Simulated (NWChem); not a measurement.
```
         SMILES  formula       geometry optimised at
-  ------------  -------  --------------------------
A        C=CCOC    C4H8O               PBE0/def2-SVP
B   [F][Ba][O]C  CH3BaFO               PBE0/def2-SVP
C    FB(C=O)C#C  C3H2BFO  B3LYP/6-31G* (spherical d)
D  O=C1CC(C1)=O   C4H4O2         PBE-D3(BJ)/def2-SVP
```

**Question.** Rank by dipole moment, lowest first, as NWChem gives it at PBE/def2-SVP; def2 core potentials past Kr. Flexible species stand in one conformer each, which need not be the lowest.

**Answer.** D (0.00 D), A (1.09 D), C (1.54 D), B (5.82 D)
